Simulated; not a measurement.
Sb4+, configuration [Kr] 4d10 5s1.

All-electron calculation, non-relativistic Kohn-Sham, r2SCAN, spin-polarised, spherical densities, point nucleus; open shells are filled with parallel spins first (spin-orbit coupling, left out, can overturn this in heavy ions); meta-GGA in the generalised Kohn-Sham scheme; relativity is left out, which matters for an element this heavy. Program: a radial shooting solver on a logarithmic mesh with Libxc functionals.

Energy parts (Ry):
part                        energy
total                 -12625.20842
kinetic                12620.61691
electron-nucleus      -29854.05883
Hartree                 4938.48643
exchange-correlation    -330.25293

Orbitals (lengths in bohr, moments of r in powers of bohr; <r^-3> diverges for s and p1/2):
1s up: occ. 1; eigenvalue (Ry) -2151.002
1s down: occ. 1; eigenvalue (Ry) -2150.999
2s up: occ. 1; eigenvalue (Ry) -323.4801
2s down: occ. 1; eigenvalue (Ry) -323.4796
2p up: occ. 3; eigenvalue (Ry) -303.0291; <r^-3> 4323
2p down: occ. 3; eigenvalue (Ry) -303.0277; <r^-3> 4323
3s up: occ. 1; eigenvalue (Ry) -66.18091
3s down: occ. 1; eigenvalue (Ry) -66.17743
3p up: occ. 3; eigenvalue (Ry) -57.66026; <r^-3> 798.0
3p down: occ. 3; eigenvalue (Ry) -57.65652; <r^-3> 798.0
3d up: occ. 5; eigenvalue (Ry) -41.91464; <r^-3> 127.5
3d down: occ. 5; eigenvalue (Ry) -41.91141; <r^-3> 127.6
4s up: occ. 1; eigenvalue (Ry) -13.51843
4s down: occ. 1; eigenvalue (Ry) -13.50807
4p up: occ. 3; eigenvalue (Ry) -10.60935; <r^-3> 145.2
4p down: occ. 3; eigenvalue (Ry) -10.59792; <r^-3> 145.3
4d up: occ. 5; eigenvalue (Ry) -5.73677; <r^-3> 17.08
4d down: occ. 5; eigenvalue (Ry) -5.71255; <r^-3> 17.25
5s up: occ. 1; eigenvalue (Ry) -3.57688
5s down: occ. 0; eigenvalue (Ry) -3.37664

The highest occupied level is 5s up at -48.666 eV. Summed over all electrons, <r^2> = 25.21 bohr^2, which gives a Langevin (diamagnetic) susceptibility term of -20 x 10^-6 cm^3/mol.

Time and hardware: the run behind this took 0.18 s (wall time) on one thread (processor not recorded).
